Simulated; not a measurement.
CH5AlClNOSi (`[SiH3][NH][Al]1[O][CH]1Cl`), relaxed with RKS PBE-D4/def2-SVP in the Gaussian-basis code of the program from a rough embedded geometry. The force threshold is 0.03 eV/Å; the program also tests the step.

The species carries charge 0 and has multiplicity 1.

Start:

```xyz
11

Si    0.766    1.841   -0.051
N     1.248    0.350   -0.975
Al    0.555   -1.209   -0.057
O    -0.186   -1.959    1.350
C    -1.102   -2.025    0.358
Cl   -2.469   -0.908    0.609
H     1.331    1.713    1.301
H     1.256    2.995   -0.728
H    -0.757    1.844    0.043
H     0.734    0.421   -1.905
H    -1.376   -3.063    0.054
```

(1) By how much does the energy fall, and how many steps does the optimiser take? (Estimate.)

(2) Which bonds change most? (An estimate is asked.)

(3) Give the relaxed structure. (Best estimate.)

Results:

(1) The calculation gave: 1.18 eV, in 18 steps, 1 of them rejected.

(2) Computed: N2–Al3 from 1.938 to 1.781 Å; O4–C5 from 1.352 to 1.434 Å; Si1–H8 from 1.425 to 1.506 Å; Si1–N2 from 1.820 to 1.767 Å.

(3) The program gave:
```xyz
11

Si    1.021    2.063   -0.065
N     0.354    0.689   -0.953
Al   -0.270   -0.839   -0.284
O    -0.429   -1.567    1.312
C    -1.066   -2.445    0.375
Cl   -2.868   -2.573    0.583
H     1.008    1.675    1.385
H     2.430    2.368   -0.499
H     0.196    3.307   -0.264
H     0.312    0.807   -1.972
H    -0.688   -3.486    0.383
```
